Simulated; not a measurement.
Values are calculated unless marked as measured or tabulated.
Rf2.5+, configuration [Rn] 5f14 7s1.5 (fractional occupations, a model configuration).

Level of theory: scalar-relativistic Kohn-Sham, BLYP, spin-unpolarised, spherical densities, finite nucleus; Fermi nuclear charge, rms radius 5.95 fm (estimated from 0.836 A^(1/3) + 0.57 fm) (a radial shooting solver on a logarithmic mesh with Libxc functionals).

Energy parts (Ry):
part                        energy
total                  -76922.4775
kinetic                 96209.7418
electron-nucleus      -199831.5749
Hartree                 27885.9622
exchange-correlation    -1186.6065

Orbitals (lengths in bohr, moments of r in powers of bohr):
orbital,occ.,eigenvalue (Ry),<r^2>
1s,2,-11589.30,0.0001811
2s,2,-2278.844,0.002660
2p,6,-1796.177,0.002576
3s,2,-598.4227,0.01713
3p,6,-467.9859,0.01949
3d,10,-375.8177,0.01645
4s,2,-164.2967,0.07717
4p,6,-121.9297,0.09386
4d,10,-86.80339,0.1013
4f,14,-52.20960,0.09406
5s,2,-40.20856,0.3083
5p,6,-26.44257,0.4036
5d,10,-14.16900,0.5374
6s,2,-7.38863,1.447
6p,6,-4.14389,2.327
5f,14,-2.99599,1.049
7s,1.5,-1.77648,8.506

The highest occupied level is 7s at -24.170 eV. Summed over all electrons, <r^2> = 56.10 bohr^2, which gives a Langevin (diamagnetic) susceptibility term of -44.4 x 10^-6 cm^3/mol. The density falls to 0.001 e/bohr^3 at r = 4.05 bohr.

Cost: the run behind this took 0.18 s (wall time) on one thread (processor not recorded).
